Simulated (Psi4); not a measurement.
dimethyl carbonate (C$_{3}$H$_{6}$O$_{3}$), singlet, geometry from GFN2-xTB. Base run: MP2/3-21G in Psi4.

Here is a job for Psi4.
```
memory 2 GB

molecule {
0 1
  C     2.32517331    0.09994214    0.05033470
  O     1.10482066   -0.54437804    0.39359877
  C    -0.00225252    0.06041020   -0.03827659
  O    -0.04037348    1.07614926   -0.67209545
  O    -1.06015611   -0.65053184    0.35332550
  C    -2.32406787   -0.12639913   -0.03399431
  H     2.33572923    1.12457047    0.42682949
  H     3.11149818   -0.48764306    0.51637074
  H     2.45383247    0.12126973   -1.03361495
  H    -3.06483642   -0.80965771    0.37240314
  H    -2.40104093   -0.07929089   -1.12196490
  H    -2.46262854    0.87711717    0.37296294
}

set basis 3-21g

energy('mp2')
print_variables()
```

Each row names what was changed in the base input (with any setting that the change needs).

```json
[
 {"change": "base", "ΔE vs base (eV)": "0.00", "SCF-reference <S^2>": "0.000", "SCF cycles": "12", "outcome": "converged"},
 {"change": "charge = 1; multiplicity = 2", "ΔE vs base (eV)": "10.97", "SCF-reference <S^2>": "0.973", "SCF cycles": "26", "outcome": "converged"},
 {"change": "charge = -1; multiplicity = 2", "ΔE vs base (eV)": "5.39", "SCF-reference <S^2>": "0.760", "SCF cycles": "15", "outcome": "converged"},
 {"change": "charge = 0; multiplicity = 3", "ΔE vs base (eV)": "-", "SCF-reference <S^2>": "-", "SCF cycles": "-", "outcome": "not converged"},
 {"change": "charge = 0; multiplicity = 5", "ΔE vs base (eV)": "16.88", "SCF-reference <S^2>": "6.021", "SCF cycles": "37", "outcome": "converged"},
 {"change": "charge = 2; multiplicity = 1", "ΔE vs base (eV)": "27.32", "SCF-reference <S^2>": "0.000", "SCF cycles": "31", "outcome": "converged"},
 {"change": "charge = 1; multiplicity = 4", "ΔE vs base (eV)": "17.13", "SCF-reference <S^2>": "3.771", "SCF cycles": "25", "outcome": "converged"},
 {"change": "reference = unrestricted", "ΔE vs base (eV)": "0.00", "SCF-reference <S^2>": "0.000", "SCF cycles": "12", "outcome": "converged"}
]
```

Open shells are given as the SCF converged; they aren't shown to be the lowest states, and a large step between rows can be another state.

All states are at the same geometry, so the differences are vertical. Another spin state of an ion may lie lower. Anions depend strongly on diffuse functions, and one that lies above the neutral species isn't bound at this level. A row whose <S^2> is well above S(S+1) is a mixture of spin states.
